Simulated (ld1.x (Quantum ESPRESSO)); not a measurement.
An odd input for ld1.x (Quantum ESPRESSO) 7.5 (holmium)

Command:

```bash
ld1.x < Ho.in > Ho.out
```

Input:

```
&input
   title='Ho', zed=67., rel=1, dft='PBE', iswitch=3, xmin=-9.0,
   config='[Xe] 4f10 5d1 6s2 6p0',
   nld=3, rlderiv=3.30, eminld=-6.0, emaxld=5.0, deld=0.02
 /
 &inputp
   pseudotype=2, tm=.false., rho0=0.005, lloc=0,
   nlcc=.false.,
   file_pseudopw='Ho.UPF', file_wfcaegen='ae.wfc', file_wfcncgen='nc.wfc', file_beta='beta', file_chi='chi'
 /
3
5P  2  1   6.00   0.00  2.25  2.25  0.0
5D  3  2   1.00   0.00  3.05  3.05  0.0
5S  1  0   2.00   0.00  1.75  1.75  0.0
 &test
   configts(1)='5s2 5p6 5d1 6s2 6p0'
 /
```

Output (end):

```
       Warning: n=1, l=0 expected 0 nodes, found 1
       Setting wfc to zero for this iteration
       (This warning will only be printed once per wavefunction)

     Message from routine run_pseudo:
     Warning: convergence not achieved

       Warning: n=3, l=1 expected 1 nodes, found 0
       Setting wfc to zero for this iteration
       (This warning will only be printed once per wavefunction)

     Computing logarithmic derivative in   3.28405
     Computing the partial wave expansion
       no projector for channel:   0
     R is outside the sphere for l=    1 j= 0.00
     R is outside the sphere for l=    2 j= 0.00

     ---------------------- Testing the pseudopotential ----------------------

     Ho
     scalar relativistic calculation

     atomic number is 67.00   valence charge is 11.00
     dft =PBE   lsd =0 sic =0 latt =0  beta=0.20 tr2=1.0E-14
     mesh =1425 r(mesh) =  99.01857 xmin = -9.00 dx = 0.01250

     n l     nl             e AE (Ry)        e PS (Ry)    De AE-PS (Ry)
     1 0     5S   1( 2.00)       -3.99898       -1.65738       -2.34159  !
     2 1     5P   1( 6.00)       -2.14129       -0.00507       -2.13622  !
     3 2     5D   1( 1.00)       -0.16162       -0.00000       -0.16162  !
     2 0     6S   1( 2.00)       -0.31880       -0.00000       -0.31880  !
     3 1     6P   1( 0.00)       -0.09792       -0.09792        0.00000

     eps = 1.8E+00  iter =201

     Etot =  -25232.367386 Ry,  -12616.183693 Ha, -343303.847422 eV
     Etotps =   -60.084584 Ry,     -30.042292 Ha,    -817.492407 eV

     Ekin =      25.683688 Ry,      12.841844 Ha,     349.444375 eV
     Encl =    -136.385049 Ry,     -68.192525 Ha,   -1855.613128 eV
     Ehrt =      59.601861 Ry,      29.800931 Ha,     810.924636 eV
     Ecxc =      -9.579703 Ry,      -4.789851 Ha,    -130.338493 eV
     Epseu=       0.594619 Ry,       0.297309 Ha,       8.090203 eV

     ---------------------- End of pseudopotential test ----------------------
```

Q: This input was made by a single change from one that runs to its end. What was changed?

A: The change: mesh start xmin=-9.0. A file is written, but the pseudo-atom does not reach self-consistency. Messages: Warning: convergence not achieved.

Of two timed runs behind this (1 unconverged or failed), the shorter lasted 2.5 s of wall time and the longer 4.3 s, on one thread (processor not recorded).
